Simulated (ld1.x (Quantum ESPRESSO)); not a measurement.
## Configuration tests for Zn (ultrasoft)

ld1.x (Quantum ESPRESSO) 7.5 input, shortened:

```
&input
   title='Zn', zed=30., rel=1, dft='PBE', iswitch=3,
   config='[Ar] 3d10 4s2 4p0 4f-2'
 /
 &inputp
   pseudotype=3, tm=.true., lloc=-1, rcloc=1.60,
   nlcc=.true., new_core_ps=.true.,
   which_augfun='PSQ', rmatch_augfun=1.05
 /
7
4S  1  0   2.00   0.00  1.60  1.70  0.0
4S  1  0   0.00   4.55  1.60  1.70  0.0
4P  2  1   0.00   0.00  2.10  2.20  0.0
4P  2  1   0.00   0.90  2.10  2.20  0.0
3D  3  2  10.00   0.00  1.20  1.40  0.0
3D  3  2   0.00   0.30  1.20  1.40  0.0
4F  4  3  -2.00   0.50  1.40  1.85  0.0
 &test
   configts(1)='3d10 4s2 4p0'
 /
```

Energies are relative to the spin-unpolarised reference configuration 3d10 4s2 4p0; without spin polarisation the order of configurations can differ from experiment. The frozen-core shift is the all-electron ΔE with the core orbitals held at their reference shape minus the fully relaxed ΔE.

```
valence configuration  charge  ΔE all-electron (eV)  error AE − PS (meV)  frozen-core shift (meV)
         3d10 4s1 4p0      +1                 9.888                 -1.3                     +2.5
         3d10 4s0 4p0      +2                28.331                 -3.9                     +9.7
          3d9 4s0 4p0      +3                68.865                 -166                     +161
         3d10 4s0 4p2       0                10.558                 -1.2                     +3.1
       3d10 4s1.5 4p0    +0.5                 3.941                 -0.5                     +0.8
          3d9 4s2 4p1       0                12.244                  -93                     +119
          3d8 4s0 4p0      +4               130.679                 -941                     +962
```

Levels in the configuration 3d10 4s0 4p2:

```csv
level,all-electron (eV),pseudo (eV)
3d,-14.166,-14.165
4p,-2.862,-2.862
```

The run behind this needed 2.6 s of wall time on one thread (processor not recorded).
